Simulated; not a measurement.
`[SiH3][C@H]1O[C@@H]1I` + `[OH][Al]([O][SiH3])[O][SiH3]` → `[SiH3][O][Al]([O][SiH3])[O][SiH3]` + `IC1CO1`  (ligand exchange at the Si–C bond)

Gas-phase electronic energies from the program, PBE0-D4/def2-TZVP geometries. CBS: MP2 limit from def2 TZ/QZ plus the TZ coupled-cluster correction, frozen cores. DFT in def2-TZVPP. B3LYP here is the variant with VWN-RPA as its local correlation; programs differ in this. Elements past krypton have def2 core potentials. For I outer-core shells are correlated without core-valence functions, which leaves a few kJ/mol of doubt a bond. Each species was taken in one conformer, which may not be the lowest.

Question: Is it downhill or uphill in electronic energy at CCSD(T)/CBS, and by how much? (An estimate is asked.)

Answer: The calculation gave: Downhill: ΔE = -115.9 kJ/mol.

Question: What do these levels give: r2SCAN-D4, PBE0-D4, B3LYP-D4, HF/def2-TZVPP, MP2/def2-TZVPP, SCS-MP2/def2-TZVPP, CCSD/def2-TZVPP, CCSD(T)/def2-TZVPP, MP2/def2-QZVPP, SCS-MP2/def2-QZVPP, MP2/CBS(def2), CCSD/CBS(def2)? (An estimate is asked.)

Answer: the program gave: r2SCAN-D4 -116.0, PBE0-D4 -110.6, B3LYP-D4 -119.4, HF/def2-TZVPP -147.3, MP2/def2-TZVPP -117.0, SCS-MP2/def2-TZVPP -122.5, CCSD/def2-TZVPP -122.2, CCSD(T)/def2-TZVPP -117.2, MP2/def2-QZVPP -117.0, SCS-MP2/def2-QZVPP -122.4, MP2/CBS(def2) -115.7, CCSD/CBS(def2) -120.9 kJ/mol.

Largest T1 diagnostic among the species: 0.012.

In def2-TZVPP, CCSD(T) changes the Hartree–Fock value by +30.1 kJ/mol (the triples alone add +5.0 kJ/mol) and MP2 changes it by +30.2 kJ/mol. From PBE to PBE0 (25 % exact exchange), in def2-TZVPP and without D4, ΔE moves by −9.4 kJ/mol.

Wall times of runs on species here (7 to 16 atoms): PBE0-D4/def2-TZVPP single point (4 runs), 3.4 to 4.6 s each on 2 to 8 threads, plus one NVIDIA H100 GPU for one of the runs; CCSD(T)/def2-TZVPP single point (4 runs), 13 s to 5.1 min each on 2 to 8 threads, plus one NVIDIA H100 GPU for one of the runs. They ran on AMD EPYC 7R13 or Arm Neoverse V1. The hosts and some GPUs were shared with other jobs. The program was a development build.
